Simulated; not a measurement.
Gas-phase electronic energies from the program, PBE0-D4/def2-TZVP geometries. CCSD(T)/CBS adds triple-zeta CCSD(T) − MP2 to the extrapolated MP2 energy (def2 sets, frozen cores). DFT in def2-TZVPP. Scalar relativity is left out up to krypton. One conformer a species, not always the lowest.

Reaction (formal exchange of groups at a Zn–B bond): `F[B]([ZnH])CCl` + `CCSC` → `CS[CH2][ZnH]` + `CB(F)CCl`

```csv
level,ΔE (eV)
r2SCAN-D4,-0.68
ωB97X-V,-0.60
CCSD/def2-TZVPP,-0.63
MP2/def2-QZVPP,-0.70
```

Q: What does CCSD(T)/CBS give? (Estimate.)

A: Computed: -0.64 eV. The listed levels differ from it by -0.04, 0.04, 0.01, -0.06 eV.

Largest T1 diagnostic among the species: 0.014.

Wall times of runs on species here: PBE0-D4/def2-TZVP vibrational analysis (2 runs), 92 s to 2.1 min each. They ran on 4 threads of Intel Xeon Platinum 8175M (where recorded). Some shared hosts; development build.
